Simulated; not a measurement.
C6H4Cl, charge +1, singlet, at a GFN2-xTB geometry (a state made from the parent by changing its charge), with bond 10-6 at 1.8 times its length; CASSCF(4,4)/STO-3G.

Input for the program:
Input:
```yaml
crystal:
  periodic: [false, false, false]
  atoms:
    - {symbol: Cl, position_ang: [2.21638141, -0.58905789, -0.07019349]}
    - {symbol: C, position_ang: [0.57613783, -0.22774272, -0.01861606]}
    - {symbol: C, position_ang: [-0.53284332, -0.96688185, 0.01138481]}
    - {symbol: C, position_ang: [-1.84766531, -0.83946764, 0.05192589]}
    - {symbol: C, position_ang: [-2.23798158, 0.51546979, 0.07048465]}
    - {symbol: C, position_ang: [-1.24029542, 1.47417763, 0.04494956]}
    - {symbol: C, position_ang: [0.08706017, 1.12871184, 0.00294801]}
    - {symbol: H, position_ang: [-2.57449629, -1.63649381, 0.07004029]}
    - {symbol: H, position_ang: [-3.29165829, 0.74851081, 0.10362213]}
    - {symbol: H, position_ang: [-1.72737232, 3.36137314, 0.06908171]}
    - {symbol: H, position_ang: [0.87209013, 1.87374523, -0.01719049]}
basis:
  gaussian:
    orbitals: STO-3G
hamiltonian:
  xc: hf
total_charge: 1
magnetization: {spin_polarized: false}
correlation: {active_space: {window: {electrons: 4, orbitals: 4}}}
```

Write the output that the program gives for this input, abridged.


```
Functional definition: HF
580 factors; integrals over basis functions are off by at most 4.0e-5 eV
mean field evaluation 1: about -18520.8643 eV, gradient 2.6e1 eV
mean field evaluation 2: about -18521.0722 eV, gradient 2.6e1 eV
mean field evaluation 4: about -18523.7954 eV, gradient 4.3e0 eV
mean field evaluation 8: about -18523.8984 eV, gradient 1.9e-1 eV
mean field evaluation 16: about -18516.1475 eV, gradient 8.1e0 eV
mean field evaluation 32: about -18523.8987 eV, gradient 1.0e-6 eV
mean field -18523.89873220 eV, -680.7407224588 hartree, gradient 1.3e-6 eV, S^2 0.000000; 4 other end points of the search recorded, 0 dependent functions left out
reference -18523.89873220 eV, -680.7407224588 hartree; 28, 28 occupied and 15, 15 virtual orbitals, 580 factors
state -18526.62834253 eV, -680.8410337882 hartree
2 active orbitals were swapped for others, from the solution at -18526.56574562 eV, -680.8387333942 hartree to that at -18526.62834253 eV, -680.8410337882 hartree; typed "places" are swapped only where nearly empty or full, and so, without "given_window_search", are "orbital_numbers", "shells" and a window whose orbitals a file names under [Active]
Total energy: -18526.62834253 eV, -680.8410337882 hartree
```
